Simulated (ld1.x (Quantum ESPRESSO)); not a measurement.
Configuration tests for W (PAW)

tungsten (W), PAW, made with ld1.x (Quantum ESPRESSO) 7.5 (PBEsol, scalar-relativistic). Core [Kr] 4d10, reference 4f14 5s2 5p6 5d4 6s1 6p0 (charge +1). Waves: 5s (bound): rcut 1.45, rcutus 1.95 bohr; 6s (bound): rcut 1.45, rcutus 1.95 bohr; 5p (bound): rcut 1.65, rcutus 2.15 bohr; 6p (bound, empty): rcut 1.65, rcutus 2.15 bohr; 5d (bound): rcut 1.30, rcutus 1.80 bohr; 5d channel at -0.1 Ry: rcut 1.30, rcutus 1.80 bohr; 4f (bound): rcut 0.80, rcutus 0.90 bohr; 4f channel at -2.7 Ry: rcut 0.80, rcutus 0.90 bohr. Local part: all-electron potential smoothed inside 1.40 bohr (lloc = -1). Core correction: Bessel-smoothed model core inside 0.55 bohr. Augmentation charge: BESSEL, radius 0.65 bohr.

Energies are relative to the spin-unpolarised reference configuration 4f14 5s2 5p6 5d4 6s1 6p0; without spin polarisation the order of configurations can differ from experiment. Not all tests gave a result: test run stopped at test 4 of 7 (negative rho).

Its overlap operator is not positive definite in a basis up to 400 Ry (lowest eigenvalue p -0.24), so the file is unfit for use: the generalised eigenproblem breaks down once the basis is large enough, and its test numbers describe a broken file.

```json
{"valence configuration": "4f14 5s2 5p6 5d4 6s2 6p0", "charge": "0", "ΔE all-electron (eV)": "-8.925", "error AE − PS (meV)": "-42"}
{"valence configuration": "4f14 5s2 5p6 5d4 6s0 6p0", "charge": "+2", "ΔE all-electron (eV)": "15.695", "error AE − PS (meV)": "+167"}
{"valence configuration": "4f14 5s2 5p6 5d3 6s0 6p0", "charge": "+3", "ΔE all-electron (eV)": "41.099", "error AE − PS (meV)": "+58"}
```

The ghost test of this file was not conclusive.

Time and hardware: the calculation behind this needed 7 s of wall time on one thread (processor not recorded).
